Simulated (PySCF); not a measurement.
# Electronic structure of Rn(3+) (radon, charge +3) at the PBE0 level

Configuration: [Xe] 4f14 5d10 6s2 6p3, high-spin 4S determinant. Calculation: PySCF 2.14, in aug-cc-pwCVTZ-DK3 (11s10p8d5f1g, 125 functions); the spin-free X2C one-electron Hamiltonian (Gaussian nucleus).

```json
{"Total energy": "-23557.40 hartree", "One-electron energy": "-32033.10 hartree", "Hartree (Coulomb) energy": "8905.37 hartree", "Exchange-correlation energy": "-429.67 hartree", "⟨S²⟩": "3.7513", "⟨L²⟩": "0.000", "Sum of ⟨r⟩": "43.45 bohr", "Sum of ⟨r²⟩": "48.40 bohr²", "Langevin diamagnetic susceptibility": "-38.3 ×10⁻⁶ cm³/mol", "Time after the integrals": "of the order of 13 core-seconds"}
```

```
shell  electrons  mean orbital energy (hartree)  rms radius, mean of both spins (bohr)
 1s α          1                    -3614.42489                                 0.0169
 1s β          1                    -3614.42102                                 0.0169
 2s α          1                     -660.66587                                 0.0683
 2s β          1                     -660.66436                                 0.0683
 2p α          3                     -564.11413                                 0.0635
 2p β          3                     -564.11097                                 0.0635
 3s α          1                     -163.69869                                  0.174
 3s β          1                     -163.69598                                  0.174
 3p α          3                     -136.13188                                  0.178
 3p β          3                     -136.12833                                  0.178
 3d α          5                     -108.08055                                  0.163
 3d β          5                     -108.07834                                  0.163
 4s α          1                      -40.31033                                  0.379
 4s β          1                      -40.30514                                  0.379
 4p α          3                      -31.18085                                  0.405
 4p β          3                      -31.17504                                  0.405
 4d α          5                      -20.67237                                  0.428
 4d β          5                      -20.66792                                  0.428
 4f α          7                       -9.40547                                  0.443
 4f β          7                       -9.40120                                  0.443
 5s α          1                       -8.79882                                  0.816
 5s β          1                       -8.78439                                  0.816
 5p α          3                       -6.09034                                  0.921
 5p β          3                       -6.07618                                  0.921
 5d α          5                       -2.95476                                   1.14
 5d β          5                       -2.93374                                   1.14
 6s α          1                       -1.99041                                   1.88
 6s β          1                       -1.85770                                   1.88
 6p α          3                       -1.36702                                   2.27
```

Spin-orbit coupling, which splits the p, d and f shells strongly at this Z, is absent. Spin-orbit coupling is strong in this species (close to jj coupling), so the high-spin LS determinant is a model state, not a physical level.

Densities and radii are taken from the X2C orbitals without a picture-change correction, which distorts them close to the nucleus.
